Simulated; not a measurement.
Reactions of C2H7Sb, SMILES `C[CH2][SbH2]`.

Computed with an electronic-structure code on PBE0-D4/def2-TZVP structures; ΔE is electronic, products minus reactants. CCSD(T)/CBS adds triple-zeta CCSD(T) − MP2 to the extrapolated MP2 energy (def2 sets, frozen cores). This one scheme is used for every species. DFT in def2-TZVPP. B3LYP here is the variant with VWN-RPA as its local correlation; programs differ in this. def2 core potentials past Kr. For Sb outer-core shells are correlated without core-valence functions, which leaves a few kJ/mol of doubt a bond. One conformer a species, not always the lowest.

```
                                                              reaction  CCSD(T)/CBS(def2) (kJ/mol)
 `C[CH2][SbH2]` + `NC(F)([SiH3])S` → `C[CH2][SbH][SH]` + `NC(F)[SiH3]`                         -99
                       `C[CH2][SbH2]` + `B1CN1` → `CCN1BC1` + `[SbH3]`                           ?
                            `C[CH2][SbH2]` + HCl → `[Cl][SbH2]` + `CC`                         -85
`C[CH2][SbH2]` + `OC1(F)NB1[SiH3]` → `C[CH2][SbH][SiH3]` + `OC1(F)BN1`                           ?
                         `C[CH2][SbH2]` + `BC` → `CB[CH2][SbH2]` + CH₄                         -99
                       `C[CH2][SbH2]` + `CNC` → `C[N](C)[SbH2]` + `CC`                           2
        `C[CH2][SbH2]` + `[BH2][AlH][OH]` → `[BH2][AlH][SbH2]` + `CCO`                         129
```

(1) Fill in the missing values. (An estimate is asked.)

Largest T1 diagnostic: 0.014, for `[BH2][AlH][SbH2]`.

Results:

(1) The calculation gave: `C[CH2][SbH2]` + `B1CN1` → `CCN1BC1` + `[SbH3]`: +20.4 kJ/mol; `C[CH2][SbH2]` + `OC1(F)NB1[SiH3]` → `C[CH2][SbH][SiH3]` + `OC1(F)BN1`: -35.9 kJ/mol.

Wall times of runs on species here (2 to 13 atoms): PBE0-D4/def2-TZVPP single point (21 runs), 0.2 to 4.2 s each; PBE0-D4/def2-TZVP relaxation (21 runs), 0.65 to 80 s each; PBE0-D4/def2-TZVP vibrational analysis (18 runs), 1.5 s to 3.6 min each; CCSD(T)/def2-TZVPP single point (21 runs), 0.25 s to 4.6 min each. They ran on 2 to 4 threads of various AMD EPYC, Arm Neoverse and Intel Xeon processors (where recorded). Some hosts were shared with other jobs. The program was a development build.
